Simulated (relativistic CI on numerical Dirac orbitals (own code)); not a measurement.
Calculated levels, Cm⁸⁹⁺

Calculated at this level of theory: Dirac-Coulomb-Breit CI, separate exchange-only KLI orbitals for each configuration, a model potential for QED, unscaled Slater integrals (own radial code, finite nucleus).

CI space (outside the closed core 1s2): 2s²2p³, 2s2p⁴, 2p⁵, 2s²2p²3s, 2s²2p²3p, 2p⁴3s, 2s²2p²3d, 2p⁴3p, 2p⁴3d, 2s2p³3s, 2s2p³3p, 2s2p³3d, 2s²2p²4s, 2s²2p²4p, 2s²2p²4d, 2s²2p²4f, 2s²2p3s², 2s²2p3s3p, 2s²2p3s3d, 2s²2p²5s, 2s²2p3p², 2s²2p²5p, 2s²2p²5d, 2s²2p²5f, 2s²2p²5g, 2s²2p3p3d, 2s2p³4s, 2s2p³4p, 2s2p²3s², 2s²2p3d², 2s2p³4d, 2s2p³4f, 2s2p²3s3p, 2s2p²3s3d, 2s2p²3p², 2s2p²3p3d. Levels of other configurations are missing.

The lowest level is 2s²2p³ ²P°3/2, with 50 % of that term; Hund's rules for 2s²2p³ give ⁴S° with J = 3/2, of which the calculation keeps J, while another term leads.

| No. | Configuration | Term | J | E (eV) | % | Landé g | Lifetime (s) |
| --- | --- | --- | --- | --- | --- | --- | --- |
| 1 | 2s²2p³ | ²P° | 3/2 | 0.0 | 50 | 1.277 |  |
| 2 | 2s²2p³ | ⁴S° | 3/2 | 4885.6 | 56 | 1.411 | 1.01e-12 |
| 3 | 2s²2p³ | ²D° | 5/2 | 4905.5 | 100 | 1.131 | 5.49e-12 |
| 4 | 2s²2p³ | ²P° | 1/2 | 4990.3 | 100 | 0.573 | 1.90e-12 |
| 5 | 2s2p⁴ | ⁴P | 5/2 | 5426.5 | 68 | 1.404 | 2.15e-14 |
| 6 | 2s2p⁴ | ²S | 1/2 | 5584.1 | 66 | 1.925 | 6.40e-15 |
| 7 | 2s2p⁴ | ²P | 3/2 | 5585.8 | 54 | 1.144 | 3.32e-15 |
| 8 | 2s²2p³ | ²P° | 3/2 | 9898.0 | 50 | 1.266 | 3.42e-13 |
| 9 | 2s2p⁴ | ⁴P | 3/2 | 10361.0 | 87 | 1.570 | 6.68e-15 |
| 10 | 2s2p⁴ | ²D | 5/2 | 10404.2 | 68 | 1.254 | 6.76e-15 |
| 11 | 2s2p⁴ | ²P | 1/2 | 10514.4 | 66 | 1.306 | 2.78e-15 |
| 12 | 2s2p⁴ | ²D | 3/2 | 10516.9 | 57 | 0.964 | 2.81e-15 |
| 13 | 2p⁵ | ²P° | 3/2 | 11114.1 | 99 | 1.271 | 2.25e-15 |
| 14 | 2s²2p²3s | ⁴P | 1/2 | 14595.4 | 45 | 1.966 | 1.08e-15 |
| 15 | 2s²2p²3p | ²P° | 1/2 | 14759.3 | 48 | 0.627 | 7.19e-14 |
| 16 | 2s2p⁴ | ⁴P | 1/2 | 15443.9 | 42 | 1.879 | 3.27e-15 |
| 17 | 2p⁵ | ²P° | 1/2 | 16051.3 | 100 | 0.573 | 1.67e-15 |
| 18 | 2s²2p²3p | ²P° | 3/2 | 16217.2 | 36 | 1.307 | 3.21e-14 |
| 19 | 2s²2p²3d | ²D | 3/2 | 16336.1 | 44 | 0.772 | 1.30e-15 |
| 20 | 2s²2p²3d | ²D | 5/2 | 16678.7 | 38 | 1.176 | 2.28e-16 |
| 21 | 2s²2p²3s | ⁴P | 3/2 | 19515.2 | 88 | 1.629 | 1.80e-15 |
| 22 | 2s²2p²3s | ²P | 1/2 | 19529.9 | 67 | 1.271 | 8.02e-16 |
| 23 | 2s²2p²3s | ²D | 5/2 | 19532.2 | 66 | 1.272 | 1.59e-15 |
| 24 | 2s²2p²3s | ²D | 3/2 | 19543.5 | 64 | 0.915 | 8.44e-16 |
| 25 | 2s²2p²3p | ⁴P° | 1/2 | 19674.6 | 49 | 1.712 | 1.09e-13 |
| 26 | 2s²2p²3p | ⁴D° | 3/2 | 19679.6 | 53 | 1.095 | 9.42e-14 |
| 27 | 2s²2p²3p | ²F° | 5/2 | 19689.7 | 51 | 1.007 | 7.83e-14 |
| 28 | 2s²2p²3p | ²P° | 3/2 | 19766.6 | 43 | 1.271 | 4.94e-14 |
| 29 | 2s2p³3s | ⁴P° | 5/2 | 20000.2 | 49 | 1.546 | 2.13e-15 |
| 30 | 2s2p³3s | ²P° | 3/2 | 20045.1 | 36 | 1.377 | 9.15e-16 |
| 31 | 2s2p³3s | ²P° | 1/2 | 20142.5 | 44 | 0.815 | 7.73e-16 |
| 32 | 2s2p³3s | ²P° | 3/2 | 20159.3 | 40 | 1.350 | 1.53e-15 |
| 33 | 2s2p³3p | ²D | 5/2 | 20175.9 | 27 | 1.281 | 5.87e-16 |
| 34 | 2s2p³3p | ⁴P | 3/2 | 20178.4 | 30 | 1.605 | 1.49e-15 |
| 35 | 2s2p³3p | ²P | 1/2 | 20305.3 | 37 | 1.256 | 5.22e-16 |
| 36 | 2s2p³3p | ²D | 3/2 | 20306.3 | 36 | 0.944 | 7.88e-16 |
| 37 | 2s²2p²3p | ⁴D° | 5/2 | 21121.6 | 51 | 1.389 | 3.12e-14 |
| 38 | 2s²2p²3p | ²P° | 1/2 | 21126.4 | 37 | 1.540 | 2.94e-14 |
| 39 | 2s²2p²3p | ²D° | 3/2 | 21131.0 | 53 | 1.071 | 2.81e-14 |
| 40 | 2s²2p²3p | ²F° | 7/2 | 21134.5 | 66 | 1.188 | 2.80e-14 |
| 41 | 2s²2p²3p | ⁴S° | 3/2 | 21170.0 | 35 | 1.414 | 3.31e-14 |
| 42 | 2s²2p²3p | ²D° | 5/2 | 21177.8 | 68 | 1.147 | 2.86e-14 |
| 43 | 2s²2p²3p | ²P° | 1/2 | 21214.0 | 87 | 0.573 | 2.13e-14 |
| 44 | 2s²2p²4s | ⁴P | 1/2 | 21247.1 | 44 | 1.977 | 1.08e-15 |
| 45 | 2s²2p²3d | ⁴F | 5/2 | 21261.7 | 50 | 0.930 | 1.79e-15 |
| 46 | 2s²2p²3d | ⁴F | 3/2 | 21263.1 | 43 | 0.911 | 5.82e-16 |
| 47 | 2s²2p²3d | ⁴D | 1/2 | 21274.8 | 77 | 0.287 | 9.70e-16 |
| 48 | 2s²2p²3d | ²G | 7/2 | 21277.8 | 58 | 0.965 | 4.89e-15 |
| 49 | 2s²2p²3d | ²D | 5/2 | 21296.8 | 38 | 1.092 | 1.62e-16 |
| 50 | 2s²2p²3d | ²D | 3/2 | 21302.9 | 48 | 1.070 | 1.61e-16 |
| 51 | 2s²2p²4p | ²P° | 1/2 | 21315.5 | 47 | 0.645 | 2.67e-15 |
| 52 | 2s²2p²3d | ²P | 1/2 | 21318.8 | 40 | 1.479 | 1.63e-16 |
| 53 | 2s²2p²3d | ⁴D | 7/2 | 21577.4 | 39 | 1.300 | 3.53e-14 |
| 54 | 2s²2p²3d | ²G | 9/2 | 21600.4 | 66 | 1.141 | 8.62e-13 |
| 55 | 2s²2p²3d | ²P | 3/2 | 21603.7 | 40 | 1.336 | 3.53e-16 |
| 56 | 2s²2p²3d | ²F | 5/2 | 21609.3 | 44 | 1.096 | 2.61e-16 |
| 57 | 2s2p³3p | ⁴D | 7/2 | 21614.2 | 39 | 1.349 | 2.14e-15 |
| 58 | 2s²2p²3d | ²D | 5/2 | 21623.1 | 45 | 1.276 | 1.74e-16 |
| 59 | 2s2p³3p | ²P | 3/2 | 21627.1 | 27 | 1.399 | 7.54e-16 |
| 60 | 2s²2p²3d | ²F | 7/2 | 21636.5 | 69 | 1.124 | 1.50e-16 |
| 61 | 2s²2p²3d | ²D | 3/2 | 21651.3 | 56 | 0.958 | 2.16e-16 |
| 62 | 2s²2p²3d | ²P | 1/2 | 21654.4 | 51 | 1.241 | 2.17e-16 |
| 63 | 2s2p³3p | ⁴P | 5/2 | 21654.9 | 33 | 1.352 | 6.65e-16 |
| 64 | 2s2p³3p | ²P | 1/2 | 21659.4 | 38 | 1.346 | 6.72e-16 |
| 65 | 2s2p³3d | ⁴D° | 5/2 | 21746.8 | 30 | 1.196 | 1.88e-15 |
| 66 | 2s2p³3p | ²D | 5/2 | 21750.9 | 34 | 1.243 | 1.22e-15 |
| 67 | 2s2p³3d | ⁴D° | 3/2 | 21756.1 | 30 | 1.290 | 9.52e-16 |
| 68 | 2s2p³3d | ²F° | 7/2 | 21756.9 | 28 | 1.165 | 4.40e-15 |
| 69 | 2s2p³3d | ⁴P° | 1/2 | 21766.1 | 47 | 2.094 | 1.98e-15 |
| 70 | 2s2p³3p | ²P | 3/2 | 21777.7 | 39 | 1.212 | 1.37e-15 |

Energies count from the lowest computed level; ° marks odd parity; lifetimes are radiative, by E1, M1, E2, M2 decay to levels of this space only.

The mean weight of the leading LS term, summed over parents, in these 70 levels is 52 %, and that of the leading jj configuration (from the same eigenvectors) 98 %, so jj coupling describes them better and the LS labels are nominal.

At this charge energies of transitions that change n are usually good to better than 1 %, and those within a shell (Δn = 0) to a few per cent.

LS names give the leading component of a level, which can be under half, so a name can repeat, a term be missing and a line seem to break the LS rules.

The run behind this took 1.9 s on one thread (processor not recorded).
